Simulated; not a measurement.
Computed with an electronic-structure code.

Basis-set series for C$_{2}$H$_{6}$BN, SMILES `CN1BC1`. The species carries charge 0 and has multiplicity 1. The geometry is a stationary point of PBE0-D4/def2-TZVP.

```tsv
functional	basis	functions	energy (Eh)	HOMO (eV)	LUMO (eV)
PBE0-D4	def2-TZVPP	208	-159.25552	-7.21	0.30
PBE0-D4	def2-QZVPP	408	-159.26484	-7.22	0.19
ωB97M-V	def2-TZVPP	208	-159.36917	-9.50	2.03
ωB97M-V	def2-QZVPP	408	-159.37799	-9.51	1.64
```

**Question.** Give the rows for def2-SVP. (Best estimate.)

**Answer.** The calculation gave: 
```tsv
functional	basis	functions	energy (Eh)	HOMO (eV)	LUMO (eV)
PBE0-D4	def2-SVP	86	-159.08377	-7.18	0.58
ωB97M-V	def2-SVP	86	-159.18850	-9.46	2.62
```

Positive LUMOs are unbound and depend on the basis.

Wall-clock times of runs on this molecule (10 atoms): PBE0-D4/def2-SVP single point, 1.1 s; PBE0-D4/def2-TZVP vibrational analysis, 1.7 min. They ran on 2 threads of Arm Neoverse V2. The hosts were shared, and the program was a development build.
